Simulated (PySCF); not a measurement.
[WH(CO)5]-, C5HO5W (charge -1 and singlet state).
Geometry (PBE0-D3(BJ)/def2-SVP, Å), atoms numbered from 1 in this order:
```
atom  x, y, z in Å
W1     0.0104   -0.0054    0.1196
H2    -0.0069   -0.0168    1.9538
C3     0.0164   -0.0040   -1.8997
O4     0.0164   -0.0090   -3.0622
C5     2.0530    0.0038    0.2808
O6     3.2010    0.0083    0.4084
C7    -2.0340   -0.0151    0.2599
O8    -3.1828   -0.0198    0.3772
C9     0.0019    2.0320    0.3267
O10   -0.0034    3.1741    0.4985
C11    0.0198   -2.0437    0.3126
O12    0.0238   -3.1873    0.4752
```

Method: PySCF, PBE0-D3(BJ)/def2-SVP geometry optimisation, gas phase, def2 core potentials past Kr.

(1) Which atoms are bound to W1, and at what distances?

(2) List the angles at W1.

(3) What is the shape at W1?

(4) What are the other bond lengths?

(5) Give some angles away from the centre.

Answers

(1) 6 atoms: H2 1.834 Å, C3 2.019 Å, C11 2.047 Å, C9 2.048 Å, C5 2.049 Å, C7 2.049 Å. The nearest atom not counted as bound is O4, at 3.18 Å.

(2) 
```tsv
angle	degrees	distance of the outer atoms (Å)
H2–W1–C3	179.5	3.85
C5–W1–C7	171.6	4.09
C9–W1–C11	168.8	4.08
C3–W1–C9	95.8	3.02
C3–W1–C11	95.4	3.01
C3–W1–C5	94.3	2.98
C3–W1–C7	94.1	2.98
C7–W1–C9	89.6	2.89
C7–W1–C11	89.6	2.89
C5–W1–C11	89.6	2.89
C5–W1–C9	89.5	2.88
H2–W1–C5	86.0	2.65
H2–W1–C7	85.5	2.64
H2–W1–C9	84.6	2.62
H2–W1–C11	84.2	2.61
```

(3) Distorted octahedral: the three widest angles are 179.5°, 171.6° and 168.8°, the others run from 84.2° to 95.8°. The W–C distances aren't all alike: 2.019 to 2.049 Å.

(4) C3–O4 1.163 Å; C5–O6 and 3 like bonds 1.155 Å. (A selection.)

(5) W1–C3–O4 179.7°, W1–C5–O6 178.2°.

Point group: near C4v, missed by 0.10 Å at most; the miss may be what the optimiser left on a soft mode (C2v holds within 0.08 Å). Charge -1, singlet. Stationary, but not proved a minimum.

Cost: the PBE0-D3(BJ)/def2-SVP geometry optimisation behind this (12 atoms in its input) took 2.8 min of wall time on one thread of Arm Neoverse V2, with a peak memory of 0.73 GiB. The host was shared with other jobs, which can slow a run.
